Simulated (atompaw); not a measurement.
## PBE PAW (atompaw) dataset for protactinium (Pa), scalar-relativistic all-electron reference.

* Element: protactinium (Pa)
* Generator: atompaw 4.2.0.5
* Type: PAW
* Functional: PBE
* Relativity: scalar-relativistic
* Frozen core: [Xe] 4f14 5d10
* Valence charge: 13
* Reference configuration: 5f2 6s2 6p6 6d1 7s2 7p0
* Partial waves: 6s (bound): rc 2.55 bohr; 7s (bound): rc 2.85 bohr; 6p (bound): rc 3.00 bohr; 7p (bound, empty): rc 2.80 bohr; 6d (bound): rc 3.00 bohr; 6d channel at 0.45 Ry: rc 3.00 bohr; 5f (bound): rc 3.00 bohr; 5f channel at 0.35 Ry: rc 3.00 bohr
* Local potential: troulliermartins scheme with l = 4 at -0.5 Ry, radius 2.40 bohr
* Core correction: smooth core density matched at 2.15 bohr
* Augmentation charge: sinc compensation charge, radius 2.40 bohr; PAW radius 3.00 bohr; waves and projectors: custom rrkj gramschmidtortho

Q: Is a potential produced?

A: No. atompaw 4.2.0.5 stopped with "atompaw: The overlap operator has at least one negative eigenvalue!": the overlap operator built from these waves and projectors is not positive definite.

The atompaw run behind this lasted 11 s of wall time on one thread (processor not recorded).
